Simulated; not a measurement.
The gradient vanishes at this geometry of NbH5 (point group C5v).

```xyz
6

Nb     0.0000     0.0000     0.4353
H      1.5625     0.0000    -0.2855
H      0.4831     1.4868    -0.2838
H     -1.2643     0.9186    -0.2848
H     -1.2643    -0.9186    -0.2848
H      0.4831    -1.4868    -0.2838
```
Charge 0, spin multiplicity 1.

### Question
A frequency calculation with CCSD(T)/def2-TZVP with def2 ECPs, restricted, no frozen orbitals follows. What does it show?

### Answer
Saddle of order 2, 152i, 151i cm⁻¹. Vibrational wavenumbers (cm⁻¹): 152i, 151i, 790, 791, 828, 896, 896, 1836, 1836, 1886, 1886, 1908. The lowest imaginary mode moves mainly H4, H5, H6, H3. Stepping along the imaginary modes and relaxing lowers the energy by 1.08 eV: the bonds are kept, in a shape that is five-coordinate with largest angles of 122° and 122° (that point against this one: H–Nb 1.74/1.78 against 1.72 Å; sorted bond angles differing by up to 55°), and the point group is then C4v (minimum). Frozen orbitals beyond the core potentials: 0.
